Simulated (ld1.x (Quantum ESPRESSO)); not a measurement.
**Cutoff test, berkelium (Bk), ultrasoft**

```json
{"Element": "berkelium", "Generator": "ld1.x (Quantum ESPRESSO) 7.5", "Type": "ultrasoft", "Functional": "LDA (PZ)", "Relativity": "scalar-relativistic", "Frozen core": "[Xe] 4f14 5d10", "Valence charge": "19", "Reference configuration": "5f9 6s2 6p6 6d0 7s0 7p0 (charge +2)", "Partial waves": "6s (bound): rcut 1.80, rcutus 1.95 bohr; 7s (bound, empty): rcut 1.80, rcutus 1.95 bohr; 6p (bound): rcut 2.25, rcutus 3.00 bohr; 7p (bound, empty): rcut 2.25, rcutus 3.00 bohr; 6d (bound, empty): rcut 3.45, rcutus 4.15 bohr; 6d channel at -0.65 Ry: rcut 3.45, rcutus 4.15 bohr; 5f (bound): rcut 1.10, rcutus 1.50 bohr; 5f channel at 0.75 Ry: rcut 1.10, rcutus 1.50 bohr", "Local potential": "all-electron potential smoothed inside 3.80 bohr (lloc = -1)", "Core correction": "Bessel-smoothed model core inside 0.75 bohr", "Augmentation charge": "PSQ, radius 1.05 bohr"}
```

The pseudo-atom Hamiltonian at the reference potential is diagonalised in spherical Bessel functions j_l(qr) that vanish at 20 bohr, with q² up to the cutoff. All-electron valence levels (Ry): 6s -5.0693, 7s -1.1259, 6p -2.8010, 7p -0.7182, 6d -0.9827, 5f -1.3126.

**Question.** How do the lowest levels (Ry) of each channel move with the cutoff, and are there ghosts?

**Answer.**

```
cutoff (Ry)     s #1     s #2     p #1     p #2     d #1     d #2     f #1     f #2  Σ f·Δε (mRy)
          8  -4.9652  -1.0613  -2.7991  -0.6380  -0.9826  -0.3665  -0.3045  -0.1773        9292.9
         15  -5.0683  -1.1206  -2.8009  -0.7170  -0.9827  -0.3675  -0.3345  -0.1971        8805.6
         25  -5.0691  -1.1257  -2.8010  -0.7181  -0.9827  -0.3676  -0.4997  -0.2437        7317.1
         40  -5.0693  -1.1259  -2.8010  -0.7182  -0.9827  -0.3676  -1.1377  -0.2788        1574.7
         60  -5.0693  -1.1259  -2.8010  -0.7182  -0.9827  -0.3676  -1.3097  -0.2844          26.9
         90  -5.0693  -1.1259  -2.8010  -0.7182  -0.9827  -0.3676  -1.3120  -0.2846           5.4
        120  -5.0693  -1.1259  -2.8010  -0.7182  -0.9827  -0.3676  -1.3125  -0.2846           1.5
        180  -5.0693  -1.1259  -2.8010  -0.7182  -0.9827  -0.3676  -1.3126  -0.2846           0.3
        400  -5.0693  -1.1259  -2.8010  -0.7182  -0.9827  -0.3676  -1.3127  -0.2846           0.0
```

Result: no extra level below or beside the all-electron valence levels (s, p, d, f tested); 10 mRy is reached at 90 Ry and 1 mRy at 140 Ry.

Test run stopped at test 3 of 9 (negative rho), 1 before it not solved.

Cost: the run behind this needed 1.8 s of wall time on one thread (processor not recorded).
